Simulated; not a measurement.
Isolated molecules relaxed with PBE0-D4/def2-TZVP; ΔE leaves out vibrations. CBS: MP2 limit from def2 TZ/QZ plus the TZ coupled-cluster correction, frozen cores. This one scheme is used for every species. Functionals use def2-TZVPP. def2 core potentials past Kr. For Te outer-core shells are correlated without core-valence functions, which leaves a few kJ/mol of doubt a bond. Each species was taken in one conformer, which may not be the lowest.

`C=CC(=C)N` + H₂Te → `C=CC(=C)[TeH]` + NH₃  (substitution at a C–N bond)

`C=CC(=C)N`:

```xyz
12

C     1.638    0.112    1.031
C     0.392   -0.325    0.872
C    -0.487   -0.008   -0.252
C    -1.780   -0.367   -0.211
N     0.073    0.720   -1.291
H     2.225   -0.178    1.894
H     2.107    0.794    0.330
H    -0.046   -0.978    1.620
H    -2.182   -0.857    0.663
H    -2.461   -0.150   -1.026
H     1.022    0.463   -1.514
H    -0.502    0.774   -2.116
```

H₂Te:

Cartesian coordinates in Å:
```
Te 0.717 -0.049 -0.297
H -0.311 1.196 0.071
H -0.406 -1.147 0.226
```

`C=CC(=C)[TeH]`:

Z-matrix (Å, degrees):
```
C
C 1 1.330
H 1 1.084 2 121.7
H 1 1.083 2 120.8 3 -179.1
C 2 1.455 1 127.2 3 -1.2
H 2 1.090 1 118.9 3 179.2
Te 5 2.116 2 120.8 1 -1.9
C 5 1.335 2 121.5 1 174.4
H 7 1.660 5 94.3 2 -52.3
H 8 1.082 5 122.7 2 178.1
H 8 1.087 5 120.1 2 -2.0
```

NH₃:

```xyz
4

N    -0.102   -0.235   -0.117
H     0.146    0.455   -0.815
H    -0.775    0.197    0.503
H     0.731   -0.417    0.429
```

Q: Is it downhill or uphill in electronic energy at CCSD(T)/CBS, and by how much? (Estimate.)

A: Computed: Downhill: ΔE = -16.8 kJ/mol.

Q: What do these levels give: PBE-D4, PBE, PBE0, CCSD/def2-TZVPP, CCSD(T)/def2-TZVPP, SCS-MP2/def2-QZVPP? (Best estimate.)

A: The calculation gave: PBE-D4 -1.5, PBE 3.6, PBE0 5.7, CCSD/def2-TZVPP -6.3, CCSD(T)/def2-TZVPP -10.9, SCS-MP2/def2-QZVPP -19.7 kJ/mol.

Largest T1 diagnostic among the species: 0.012.

In def2-TZVPP, CCSD(T) changes the Hartree–Fock value by −24.4 kJ/mol (the triples alone add −4.6 kJ/mol) and MP2 changes it by −34.7 kJ/mol. The D4 term adds −8.8 kJ/mol with B3LYP and −4.7 kJ/mol with PBE0; it sums over pairs of atoms, weighted by their polarisabilities, and B3LYP, whose exchange is more repulsive, gets the larger term.

B3LYP here is the variant with VWN-RPA as its local correlation; programs differ in this.

Wall times of runs on species here (3 to 12 atoms): PBE0-D4/def2-TZVPP single point (4 runs), 0.25 to 3.4 s each on 2 to 4 threads; PBE-D4/def2-TZVPP single point (4 runs), 0.3 to 3 s each on 2 to 4 threads; CCSD(T)/def2-QZVPP single point (2 runs), 3 to 10 s each on 2 threads; PBE0-D4/def2-TZVP relaxation (4 runs), 1.4 to 26 s each on 2 to 4 threads; MP2/def2-QZVPP single point (2 runs), 18 to 29 s each on 4 threads; CCSD(T)/def2-TZVPP single point (4 runs), 0.75 s to 5 min each on 2 to 4 threads. They ran on AMD EPYC 7R13 or Arm Neoverse V2 (where recorded). Some hosts were shared, so the times are rough. The program was a development build.
